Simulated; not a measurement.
Coupled-cluster diagnostics for Be(nPr)2 (C₆H₁₄Be).

Geometry of the singlet (PBE-D4/def2-SVP):

```xyz
21

Be    0.000    0.000    0.002
C     1.391    0.764    0.580
C     1.696    2.183    0.053
C     2.976    2.793    0.630
C    -1.391   -0.764   -0.576
C    -1.696   -2.185   -0.053
C    -2.976   -2.793   -0.633
H     2.269    0.103    0.373
H     1.340    0.795    1.697
H     0.840    2.861    0.273
H     1.772    2.166   -1.058
H     3.860    2.166    0.391
H     3.170    3.812    0.234
H     2.918    2.868    1.737
H    -1.340   -0.791   -1.693
H    -2.269   -0.104   -0.366
H    -1.772   -2.171    1.058
H    -0.840   -2.862   -0.276
H    -2.918   -2.863   -1.740
H    -3.170   -3.813   -0.240
H    -3.860   -2.165   -0.392
```

Correlated methods freeze 6 core orbitals. Another isomer (singlet) lies 0.33 eV lower at PBE0-D4/def2-TZVP; other spin states weren't run for this one.

(1) Estimate the CCSD(T) correlation energy, the shares of MP2 and (T), T1 and the reference's ⟨S²⟩ for: charge 0, singlet, own geometry in def2-SVP; and the rough time on 4 threads of Intel Xeon 6975P-C on a shared host.

Answers

(1) 
```csv
state,basis,correlation (eV),MP2 share (%),(T) share (%),T1,⟨S²⟩ (pure),wall time
"charge 0, singlet, own geometry",def2-SVP,-27.813,88.2,2.9,0.007,0.00 (0.00),14 s
```
Customary marks for T1 are 0.02 (closed shells), 0.045 (open shells) and about 0.05 (3d metals). T1 stays under 0.02 throughout.
